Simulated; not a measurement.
```xyz
10

C     1.342   -1.669    1.023
C     0.944   -0.879    0.209
C     0.417    0.086   -0.729
Si   -1.129    0.927   -0.034
H     1.705   -2.371    1.734
H     1.165    0.853   -0.954
H     0.159   -0.398   -1.677
H    -0.790    1.632    1.227
H    -2.176   -0.091    0.230
H    -1.637    1.910   -1.028
```

The species carries charge 0 and has multiplicity 1.

List the r2SCAN/def2-TZVPP orbital energies in eV (the Gaussian-basis code of the program). (Estimate.)

Computed: Occupied: -1791.05, -273.75, -273.30, -272.79, -141.53, -96.39, -96.38, -96.37, -20.56, -18.32, -13.89, -13.38, -11.82, -11.44, -9.40, -8.73, -8.69, -6.84, -6.52. Lowest empty: 0.11, 0.33, 0.38, 1.15, 1.20, 2.01, 2.60, 2.68.
